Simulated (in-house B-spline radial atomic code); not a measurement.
Rf VII (Rf6+): [Rn] 5f11 8d1 (an excited or competing configuration)

Level of theory: Dirac-Hartree-Fock, average of configuration, Fermi nucleus of rms radius 5.95324 fm; calculated with a B-spline radial code for spherical atoms.

Z_r = [3n² - l(l+1)]/(2<r>); Z_e = n√(-2ε); the last column is Slater's effective charge. Values are occupation-weighted means over j. An effective charge above Z reflects the relativistic contraction of the inner shells.

| shell | electrons | ε (eV) | <r> (bohr) | Z_r | Z_e | Slater |
| --- | --- | --- | --- | --- | --- | --- |
| 1s | 2 | -158170 | 0.01124 | 133.40 | 107.82 | 103.70 |
| 2s | 2 | -31328 | 0.04624 | 129.76 | 95.97 | 99.85 |
| 2p | 6 | -25536 | 0.04466 | 111.94 | 86.65 | 99.85 |
| 3s | 2 | -8380.6 | 0.1213 | 111.28 | 74.46 | 92.75 |
| 3p | 6 | -6772.1 | 0.1273 | 98.21 | 66.93 | 92.75 |
| 3d | 10 | -5303 | 0.1188 | 88.37 | 59.23 | 82.85 |
| 4s | 2 | -2409.1 | 0.2611 | 91.91 | 53.23 | 76.25 |
| 4p | 6 | -1871.2 | 0.2836 | 81.09 | 46.91 | 76.25 |
| 4d | 10 | -1322.2 | 0.2962 | 70.90 | 39.43 | 64.85 |
| 4f | 14 | -830.22 | 0.285 | 63.15 | 31.25 | 53.45 |
| 5s | 2 | -665.51 | 0.5285 | 70.96 | 34.97 | 46.35 |
| 5p | 6 | -485.76 | 0.5943 | 61.42 | 29.88 | 46.35 |
| 5d | 10 | -291.23 | 0.6854 | 50.34 | 23.13 | 32.85 |
| 6s | 2 | -180.39 | 1.107 | 48.78 | 21.85 | 16.90 |
| 6p | 6 | -127.58 | 1.309 | 40.50 | 18.37 | 16.90 |
| 5f | 11 | -121.88 | 0.8627 | 36.51 | 14.97 | 22.50 |
| 8d | 1 | -24.192 | 5.588 | 16.64 | 10.67 | 7.00 |

The least bound orbital is 8d5/2 at -24.03 eV, and it is also the most diffuse (<r> = 5.628 bohr).

Spin-orbit splittings of the orbital energies (j = l + 1/2 above j = l - 1/2 when positive): 2p 7197 eV, 3p 1724 eV, 3d 318.2 eV, 4p 481.5 eV, 4d 83.76 eV, 4f 23.5 eV, 5p 128.6 eV, 5d 19.5 eV, 6p 27.48 eV, 5f 3.445 eV, 8d 0.4039 eV.

For the 1s electron the small component carries 17.1 % of the norm, the zero-frequency Breit interaction raises the level by 794.1 eV, self-energy by 590.1 eV, and vacuum polarisation lowers it by 179.7 eV.

The density falls to 0.001 bohr⁻³ at 3.176 bohr; Σ<r²> = 70.233 bohr² gives, by the non-relativistic formula and without the paramagnetism of open shells, a Langevin diamagnetic susceptibility of -55.62×10⁻⁶ cm³/mol.

Timing: the calculation behind this needed 2 s of wall time on one thread (processor not recorded).
